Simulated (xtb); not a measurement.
xtb input (GFN2-xTB):

```bash
xtb mol.xyz --gfn 2 --ohess tight --chrg 0 --uhf 0
```
mol.xyz:
```
5

C     -0.63095110    -0.10818122    -0.09197031
C      0.61232104    -0.02571263     0.06799231
O     -0.04196090     1.07637281     0.21789347
H     -1.56447722    -0.46609549    -0.27413493
H      1.60901898    -0.40009555     0.04118855
```

Output:

```
           -------------------------------------------------
          |                Calculation Setup                |
           -------------------------------------------------

           -------------------------------------------------
          |                 G F N 2 - x T B                 |
           -------------------------------------------------

        Reference                      10.1021/acs.jctc.8b01176
      * Hamiltonian:
        H0-scaling (s, p, d)           1.850000    2.230000    2.230000
        zeta-weighting                 0.500000
      * Dispersion:
        s8                             2.700000
        a1                             0.520000
        a2                             5.000000
        s9                             5.000000
      * Repulsion:
        kExp                           1.500000    1.000000
        rExp                           1.000000
      * Coulomb:
        alpha                          2.000000
        third order                    shell-resolved
        anisotropic                    true
        a3                             3.000000
        a5                             4.000000
        cn-shift                       1.200000
        cn-exp                         4.000000
        max-rad                        5.000000

          ...................................................
          :                      SETUP                      :
          :.................................................:
          :  # basis functions                  14          :
          :  # atomic orbitals                  14          :
          :  # shells                            8          :
          :  # electrons                        16          :
          :  max. iterations                   250          :
          :  Hamiltonian                  GFN2-xTB          :
          :  restarted?                      false          :
          :  GBSA solvation                  false          :
          :  PC potential                    false          :
          :  electronic temp.          300.0000000     K    :
          :  accuracy                    1.0000000          :
          :  -> integral cutoff          0.2500000E+02      :
          :  -> integral neglect         0.1000000E-07      :
          :  -> SCF convergence          0.1000000E-05 Eh   :
          :  -> wf. convergence          0.1000000E-03 e    :
          :  Broyden damping             0.4000000          :
          :  net charge                          0          :
          :  unpaired electrons                  0          :
          ...................................................

 iter      E             dE          RMSdq      gap      omega  full diag
   1     -9.3231813 -0.932318E+01  0.779E+00    3.27       0.0  T
   2     -9.3392936 -0.161123E-01  0.432E+00    2.63       1.0  T
   3     -9.3108541  0.284395E-01  0.317E+00    2.69       1.0  T
   4     -9.3428814 -0.320272E-01  0.836E-01    2.62       1.0  T
   5     -9.3437665 -0.885118E-03  0.159E-01    2.71       1.0  T
   6     -9.3437726 -0.611355E-05  0.292E-02    2.72       1.5  T
[...]
                xx          xy          yy          xz          yz          zz
 q only:        2.998       0.204      -2.701       0.358      -0.495      -0.298
  q+dip:        6.586       0.406      -5.462       0.825      -0.912      -1.124
   full:        4.856       0.327      -4.374       0.577      -0.822      -0.482

           -------------------------------------------------
          |                Geometry Summary                 |
           -------------------------------------------------

      molecular mass/u    :       42.0367582
   center of mass at/Å    :       -0.0190005       0.3487649       0.0644454
  moments of inertia/u·Å² :        0.1518967E+02   0.1802246E+02   0.3321212E+02
rotational constants/cm⁻¹ :        0.1109809E+01   0.9353678E+00   0.5075748E+00

 * 3 selected distances

     #   Z          #   Z                                           value/Å
     1   6 C        2   6 C                                       1.2713587 (max)
     1   6 C        4   1 H                                       1.0550926
     2   6 C        5   1 H                                       1.0550884 (min)

 * 2 distinct bonds (by element types)

   Z      Z             #   av. dist./Å        max./Å        min./Å
   1 H    6 C           2     1.0550905     1.0550926     1.0550884
   6 C    6 C           1     1.2713587     1.2713587     1.2713587

           -------------------------------------------------
          |               Frequency Printout                |
           -------------------------------------------------
 projected vibrational frequencies (cm⁻¹)
eigval :       -0.00     0.00     0.00     0.00     0.00     0.00
eigval :      233.94   397.91   713.12   859.01   875.30  1152.54
eigval :     1843.60  3293.85  3336.54
 reduced masses (amu)
   1: 12.35   2: 10.62   3: 15.57   4: 13.70   5: 10.16   6:  9.47   7: 12.62   8:  4.98
   9:  2.31  10:  3.49  11:  1.73  12: 14.20  13: 10.58  14:  1.81  15:  2.53
 IR intensities (km·mol⁻¹)
   1:  3.15   2:  8.29   3:  5.99   4:  3.93   5:  4.58   6:  2.48   7:  1.37   8:  0.00
   9: 40.98  10:  0.01  11: 10.06  12: 49.62  13:  1.00  14: 19.33  15:  0.33
 Raman intensities (Ä⁴*amu⁻¹)
   1:  0.00   2:  0.00   3:  0.00   4:  0.00   5:  0.00   6:  0.00   7:  0.00   8:  0.00
   9:  0.00  10:  0.00  11:  0.00  12:  0.00  13:  0.00  14:  0.00  15:  0.00
 output can be read by thermo (or use thermo option).
 writing <g98.out> molden fake output.
 recommended (thermochemical) frequency scaling factor: 1.0
           -------------------------------------------------
          |             Thermodynamic Functions             |
           -------------------------------------------------

c2v symmetry found (for desy threshold:  0.10E+00) used in thermo

          ...................................................
          :                      SETUP                      :
          :.................................................:
Note: The following floating-point exceptions are signalling: IEEE_DENORMAL
normal termination of xtb
          :  # frequencies                           9      :
          :  # imaginary freq.                       0      :
          :  linear?                             false      :
          :  only rotor calc.                    false      :
          :  symmetry                              c2v      :
          :  rotational number                       2      :
          :  scaling factor                  1.0000000      :
          :  rotor cutoff                   50.0000000 cm⁻¹ :
          :  imag. cutoff                  -20.0000000 cm⁻¹ :
          :.................................................:

    mode    ω/cm⁻¹     T·S(HO)/kcal·mol⁻¹    T·S(FR)/kcal·mol⁻¹   T·S(vib)
   ------------------------------------------------------------------------
       1    233.94    -0.55114 ( 99.79%)    -0.59848 (  0.21%)    -0.55123
   ------------------------------------------------------------------------

   temp. (K)  partition function   enthalpy   heat capacity  entropy
                                   cal/mol     cal/K/mol   cal/K/mol   J/K/mol
 298.15  VIB   1.85                  672.698      5.419      3.482
         ROT  0.364E+04              888.752      2.981     19.277
         INT  0.675E+04             1561.450      8.400     22.759
         TR   0.264E+27             1481.254      4.968     37.118
         TOT                        3042.7041    13.3680    59.8766   250.5237

       T/K    H(0)-H(T)+PV         H(T)/Eh          T*S/Eh         G(T)/Eh
   ------------------------------------------------------------------------
    298.15    0.484886E-02    0.337948E-01    0.284493E-01    0.534550E-02
   ------------------------------------------------------------------------

         :::::::::::::::::::::::::::::::::::::::::::::::::::::
         ::                  THERMODYNAMIC                  ::
         :::::::::::::::::::::::::::::::::::::::::::::::::::::
         :: total free energy          -9.211167579941 Eh   ::
         ::.................................................::
         :: total energy               -9.216513076178 Eh   ::
         :: zero point energy           0.028945948159 Eh   ::
         :: G(RRHO) w/o ZPVE           -0.023600451922 Eh   ::
         :: G(RRHO) contrib.            0.005345496237 Eh   ::
         :::::::::::::::::::::::::::::::::::::::::::::::::::::

optimized geometry written to: xtbopt.xyz

           -------------------------------------------------
          | TOTAL ENERGY               -9.216513076178 Eh   |
          | TOTAL ENTHALPY             -9.182718270409 Eh   |
          | TOTAL FREE ENERGY          -9.211167579941 Eh   |
          | GRADIENT NORM               0.000147074780 Eh/α |
          | HOMO-LUMO GAP               3.302285415259 eV   |
           -------------------------------------------------

------------------------------------------------------------------------
------------------------------------------------------------------------
 total:
 SCF:
 ANC optimizer:
 analytical hessian:
```
